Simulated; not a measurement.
Valence configurations of Bk (all share [Rn]). Calculated with a radial shooting solver on a logarithmic mesh with Libxc functionals: non-relativistic Kohn-Sham, LDA (Slater exchange, Perdew-Wang correlation), spin-unpolarised, spherical densities, point nucleus; relativity is left out, which matters for an element this heavy. Energies are relative to 5f9 7s2; eigenvalues in eV.

| valence | E (eV) | e(5f) | e(6d) | e(7p) | e(7s) |
|---|---|---|---|---|---|
| 5f9 7s2 | 0.000 | -11.344 | - | - | -3.401 |
| 5f8 6d1 7s2 | 10.499 | -16.131 | -3.792 | - | -3.721 |
| 5f8.5 7s2 7p0.5 | 5.857 | -15.360 | - | -1.873 | -4.188 |
| 5f9 7s1 7p1 | 2.063 | -12.434 | - | -1.853 | -3.969 |
| 5f9 7p2 | 4.233 | -13.441 | - | -2.234 | - |
| 5f7 6d2 7s2 | 24.702 | -20.885 | -4.804 | - | -3.937 |
| 5f9.5 7s1.5 | -3.255 | -7.975 | - | - | -2.873 |
| 5f8 7s2 7p1 | 13.501 | -19.419 | - | -2.315 | -4.923 |
| 5f9 7s1.5 7p0.5 | 1.019 | -11.900 | - | -1.635 | -3.697 |

NIST lists [Rn] 5f9 7s2 as the ground configuration; this level of theory puts 5f9.5 7s1.5 lower, by 3.255 eV. The energies are those of spherical spin-averaged densities, not of single terms. No valid solution was reached for [Rn] 5f11. Relativity is left out, which favours d and f over s occupation in heavy atoms.

Run times: 10 timed runs behind this (1 unconverged or failed) lasted 0.11 to 1.4 s of wall time each (median 0.12 s), on one thread (processor not recorded).
